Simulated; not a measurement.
Geometry (Å), basis def2-TZVP:
```xyz
2

Cs    -1.10531    -0.78430    -0.94945
I      1.13980     0.81834     0.93387
```

Output of a run of the program:

```
WARN dft: RAYON_NUM_THREADS=1 ignored (pool sized by the plan → 1); use --threads N
Functional definition: B3LYP
integrals: 0.03 GiB planned
802 factors; integrals over basis functions are off by at most 2.7e-4 eV
mean field: 0.24 GiB planned
mean field evaluation 1: about -8653.4812 eV, gradient 1.7e1 eV
mean field evaluation 2: about -8652.5988 eV, gradient 2.6e1 eV
mean field evaluation 4: about -8654.6779 eV, gradient 1.2e0 eV
mean field evaluation 8: about -8654.7020 eV, gradient 1.8e-2 eV
mean field -8654.70200504 eV, -318.0544323174 hartree, gradient 8.6e-5 eV, S^2 0.000000; 0 other end points of the search recorded, 0 dependent functions left out
the calculation of the forces begins
reference -8654.70224427 eV, -318.0544411090 hartree; 17, 17 occupied and 62, 62 virtual orbitals, 802 factors
relax step   1: F+E_penalty+E_count = -8654.77018124 eV  Δ(F+E_penalty+E_count) = +0.000e0 eV  max|allowed force component| = 7.946e-2 eV/Å  Δτ_max = 0.0000 Å  (26 SCF iters, accepted)
these checks for a lower state are left out or cut short: starts, cluster_reference, orbital_swaps, neighbouring_geometries, increment
integrals: 0.03 GiB planned
802 factors; integrals over basis functions are off by at most 2.6e-4 eV
mean field: 0.24 GiB planned
mean field evaluation 16: about -8654.6813 eV, gradient 5.9e-1 eV
mean field -8654.70363920 eV, -318.0544923718 hartree, gradient 7.4e-6 eV, S^2 0.000000; 0 other end points of the search recorded, 0 dependent functions left out
the calculation of the forces begins
reference -8654.70387926 eV, -318.0545011939 hartree; 17, 17 occupied and 62, 62 virtual orbitals, 802 factors
relax step   2: F+E_penalty+E_count = -8654.77172654 eV  Δ(F+E_penalty+E_count) = -1.545e-3 eV  max|allowed force component| = 4.101e-2 eV/Å  Δτ_max = 0.0086 Å  (32 SCF iters, accepted)
these checks for a lower state are left out or cut short: starts, cluster_reference, orbital_swaps, neighbouring_geometries, increment
integrals: 0.03 GiB planned
802 factors; integrals over basis functions are off by at most 2.6e-4 eV
mean field: 0.24 GiB planned
mean field -8654.70432417 eV, -318.0545175441 hartree, gradient 7.6e-6 eV, S^2 0.000000; 0 other end points of the search recorded, 0 dependent functions left out
the calculation of the forces begins
reference -8654.70456516 eV, -318.0545264000 hartree; 17, 17 occupied and 62, 62 virtual orbitals, 802 factors
relax step   3: F+E_penalty+E_count = -8654.77231423 eV  Δ(F+E_penalty+E_count) = -5.877e-4 eV  max|allowed force component| = 2.190e-3 eV/Å  Δτ_max = 0.0092 Å  (32 SCF iters, accepted)
these checks for a lower state are left out or cut short: starts, cluster_reference, orbital_swaps, neighbouring_geometries, increment
integrals: 0.03 GiB planned
802 factors; integrals over basis functions are off by at most 2.6e-4 eV
mean field: 0.24 GiB planned
mean field evaluation 32: about -8654.6830 eV, gradient 2.0e-1 eV
mean field -8654.70433161 eV, -318.0545178172 hartree, gradient 2.3e-5 eV, S^2 0.000000; 0 other end points of the search recorded, 0 dependent functions left out
the calculation of the forces begins
reference -8654.70457264 eV, -318.0545266752 hartree; 17, 17 occupied and 62, 62 virtual orbitals, 802 factors
relax step   4: F+E_penalty+E_count = -8654.77231597 eV  Δ(F+E_penalty+E_count) = -1.747e-6 eV  max|allowed force component| = 1.995e-5 eV/Å  Δτ_max = 0.0005 Å  (21 SCF iters, accepted)
integrals: 0.03 GiB planned
802 factors; integrals over basis functions are off by at most 2.6e-4 eV
mean field: 0.24 GiB planned
mean field -8654.70433161 eV, -318.0545178172 hartree, gradient 2.3e-5 eV, S^2 0.000000; 1 other end points of the search recorded, 0 dependent functions left out
the calculation of the forces begins
reference -8654.70457264 eV, -318.0545266752 hartree; 17, 17 occupied and 62, 62 virtual orbitals, 802 factors
Total energy: -8654.77255701 eV, -318.0570250546 hartree
Atom 0 at    -1.117683    -0.793134    -0.959822 Å, force    -0.000020    -0.000014    -0.000017 eV/Å
Atom 1 at     1.152169     0.827173     0.944244 Å, force     0.000020     0.000014     0.000017 eV/Å
Dipole moment:    -1.640823    -1.171282    -1.376405 e Å
```

**Question.** Write an input that produces this run.

**Answer.** Several could match; the one computed here: 
Input:
```yaml
crystal:
  periodic: [false, false, false]
  atoms:
    - {symbol: Cs, position_ang: [-1.10531389, -0.78430417, -0.94944677]}
    - {symbol: I, position_ang: [1.13980033, 0.81834401, 0.93386796]}
basis:
  gaussian:
    orbitals: def2-TZVP
hamiltonian:
  xc: b3lyp
  dispersion: d3bj
relax: {f_tol: 0.002, max_steps: 150}
```
